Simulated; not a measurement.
Consider the substitution at a C–Al bond: `[CH3][AlH][c]1ccccc1` + CH₃OH → anisole + `[CH3][AlH2]`.

Program: an electronic-structure code. Geometries: PBE0-D4/def2-TZVP. ΔE: electronic, gas phase. CCSD(T)/CBS adds triple-zeta CCSD(T) − MP2 to the extrapolated MP2 energy (def2 sets, frozen cores). This one scheme is used for every species. DFT in def2-TZVPP. B3LYP here is the variant with VWN-RPA as its local correlation; programs differ in this. HSE06 is defined as in plane-wave codes. Each species was taken in one conformer, which may not be the lowest.

`[CH3][AlH][c]1ccccc1`:

Z-matrix (Å, degrees):
```
C
Al 1 1.952
H 1 1.092 2 112.8
H 1 1.096 2 111.0 3 -120.9
H 1 1.095 2 111.1 3 121.0
C 2 1.946 1 120.0 3 -179.1
H 2 1.592 1 122.6 3 0.9
C 6 1.400 2 121.0 1 -179.9
C 6 1.401 2 121.7 1 0.1
C 8 1.387 6 121.6 2 180.0
H 8 1.087 6 119.6 2 -0.0
C 9 1.387 6 121.6 2 -180.0
H 9 1.087 6 119.8 2 0.0
C 10 1.387 8 119.8 6 0.0
H 10 1.085 8 120.2 6 -180.0
H 12 1.085 9 120.2 6 180.0
H 14 1.084 10 120.0 8 180.0
```

CH₃OH:

```xyz
6

C     0.274   -0.012   -0.227
O    -0.386   -0.090    1.016
H     1.329   -0.218   -0.042
H     0.196    0.984   -0.680
H    -0.097   -0.754   -0.945
H    -1.317    0.090    0.878
```

`COc1ccccc1`:

```xyz
16

C     0.500   -0.952    2.445
O     0.136   -1.435    1.176
C    -0.014   -0.535    0.177
C     0.168    0.836    0.323
C    -0.012    1.671   -0.774
C    -0.370    1.158   -2.008
C    -0.550   -0.214   -2.144
C    -0.374   -1.057   -1.065
H     0.566   -1.822    3.095
H    -0.252   -0.262    2.844
H     1.471   -0.446    2.420
H     0.448    1.262    1.277
H     0.132    2.738   -0.651
H    -0.508    1.817   -2.856
H    -0.830   -0.632   -3.104
H    -0.511   -2.128   -1.155
```

`[CH3][AlH2]`:

Z-matrix (Å, degrees):
```
C
Al 1 1.950
H 1 1.093 2 112.5
H 1 1.093 2 112.6 3 123.1
H 1 1.097 2 109.5 3 -118.4
H 2 1.590 1 120.6 3 29.8
H 2 1.590 1 120.6 3 -151.5
```

**Question.** Is it downhill or uphill in electronic energy at CCSD(T)/CBS, and by how much? (An estimate is asked.)

**Answer.** Computed: Uphill: ΔE = +61.6 kJ/mol.

**Question.** What do these levels give: LDA (SPW92), r2SCAN-D4, HSE06-D4, ωB97X-V, ωB97M-V, PBE-QIDH, B3LYP, r2SCAN0, HSE06, CCSD/def2-SVP, MP2/CBS(def2), CCSD/CBS(def2)? (Best estimate.)

**Answer.** The calculation gave: LDA (SPW92) 29.7, r2SCAN-D4 47.6, HSE06-D4 51.5, ωB97X-V 47.8, ωB97M-V 52.4, PBE-QIDH 55.5, B3LYP 50.2, r2SCAN0 50.7, HSE06 50.4, CCSD/def2-SVP 41.6, MP2/CBS(def2) 67.4, CCSD/CBS(def2) 61.9 kJ/mol.

Largest T1 diagnostic among the species: 0.011.

Leaving LDA and LC-ωPBE aside and taking each functional with its dispersion term where it has one, the values, not all of them listed here, spread over 18.3 kJ/mol, from B97M-V to PBE-QIDH. LDA lies −17.0 kJ/mol from PBE without D4. At CCSD(T), def2-SVP lies −21.5 kJ/mol from the extrapolated value and def2-TZVPP −4.1 kJ/mol. From PBE to PBE0 (25 % exact exchange), in def2-TZVPP and without D4, ΔE moves by +3.4 kJ/mol.

Wall-clock times of runs on species here (6 to 17 atoms): HSE06-D4/def2-TZVPP single point, 1.6 s on 2 threads; CCSD(T)/def2-SVP single point (4 runs), 0.55 to 11 s each on 2 to 3 threads, plus one NVIDIA H100 GPU for 2 of the runs; B97M-V/def2-TZVPP single point (4 runs), 4.2 to 9.5 s each on 2 to 3 threads, plus one NVIDIA H100 GPU for 2 of the runs; wB97M-V/def2-TZVPP single point (4 runs), 3.9 to 17 s each on 2 to 3 threads, plus one NVIDIA H100 GPU for 2 of the runs; LC-wPBE/def2-TZVPP single point (2 runs), 5.5 to 15 s each on one NVIDIA H100 GPU, with 2 to 3 threads; PBE0-D4/def2-TZVP vibrational analysis (3 runs), 29 s to 4.5 min each on 2 threads, plus one NVIDIA H100 GPU for one of the runs. The processor was AMD EPYC 7R13 (where recorded). Some hosts and some GPUs were shared, so the times are rough. The program was a development build.
